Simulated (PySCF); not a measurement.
## Basis and Hamiltonian dependence of the ionisation energy of Po⁺

Po⁺ [Xe] 4f14 5d10 6s2 6p3 (4S) → Po²⁺ [Xe] 4f14 5d10 6s2 6p2 (3P). Calculated with PySCF 2.14 from differences of total energies of unrestricted determinants, without spin-orbit coupling. Values in eV.

```
                                                                               basis    Hamiltonian  functions     UHF  r2SCAN    PBE0  MP2 (valence)  CCSD(T) (valence)  CCSD(T) (valence and next inner shell)
                                                            cc-pVDZ-PP with ECP60MDF            ECP         23  17.481     n/a     n/a         17.728             17.722                                     n/a
                                def2-SVP with the def2 core potential (60 electrons)            ECP         26  17.470     n/a     n/a         17.714             17.711                                     n/a
                                                      aug-cc-pwCVDZ-PP with ECP60MDF            ECP         48  17.463  18.056  17.927         17.734                n/a                                  17.791
                                                        aug-cc-pVTZ-PP with ECP60MDF            ECP         55  17.474  18.071  17.941         17.828             17.855                                     n/a
         aug-cc-pVTZ-PP with one added diffuse shell each of d, f type with ECP60MDF            ECP         67  17.474  18.071  17.941         17.828             17.855                                     n/a
                                                                        x2c-TZVPPall  spin-free X2C         83  17.520  18.108  17.989         17.864             17.892                                  17.976
                                                                     aug-cc-pVTZ-DK3  spin-free X2C         84  17.498  18.079  17.957         17.851             17.878                                     n/a
                             def2-QZVPPD with the def2 core potential (60 electrons)            ECP         91  17.464  18.063  17.930         17.857             17.884                                     n/a
                                                        aug-cc-pVQZ-PP with ECP60MDF            ECP         92  17.468  18.068  17.933         17.861             17.888                                     n/a
                                                                        ANO-RCC-VTZP  spin-free X2C         93  17.506  18.093  17.975         17.879             17.909                                  18.051
aug-cc-pVQZ-PP with one added diffuse shell each of s, p, d, f, g type with ECP60MDF            ECP        117  17.467  18.068  17.933         17.861                n/a                                     n/a
                                                                     aug-cc-pVQZ-DK3  spin-free X2C        118  17.486     n/a     n/a         17.876             17.903                                     n/a
                                                                   aug-cc-pwCVTZ-DK3  spin-free X2C        125  17.476  18.073  17.942         17.842             17.871                                     n/a
                 aug-cc-pwCVTZ-DK3 with one added diffuse shell each of s, d, f type  spin-free X2C        138  17.476  18.073  17.942         17.842                n/a                                     n/a
```

Extrapolation of CCSD(T) (valence) from aug-cc-pVTZ-PP with ECP60MDF and aug-cc-pVQZ-PP with ECP60MDF: the correlation parts are 0.381 and 0.421 eV; with the X⁻³ form and unrounded values, (4³ × 0.421 − 3³ × 0.381)/(4³ − 3³) = 0.449 eV, and adding the Hartree-Fock value 17.468 eV of the larger basis gives 17.917 eV.

Extrapolation of CCSD(T) (valence) from aug-cc-pVTZ-DK3 and aug-cc-pVQZ-DK3: the correlation parts are 0.380 and 0.417 eV; with the X⁻³ form and unrounded values, (4³ × 0.417 − 3³ × 0.380)/(4³ − 3³) = 0.444 eV, and adding the Hartree-Fock value 17.486 eV of the larger basis gives 17.930 eV.

Frozen in the all-electron rows: valence: [Xe] 4f14 5d10; valence and next inner shell: [Kr] 4d10 4f14; with a core potential, the same shells as far as they lie outside it.

Spin-orbit coupling is strong in these open shells (close to jj coupling), so the scalar numbers refer to model states.

Between the lowest levels the reference is 19.3 ± 1.7 eV (semi-empirical (NIST evaluation); NIST Atomic Spectra Database, ionization energies); it includes spin-orbit coupling, which these numbers lack.
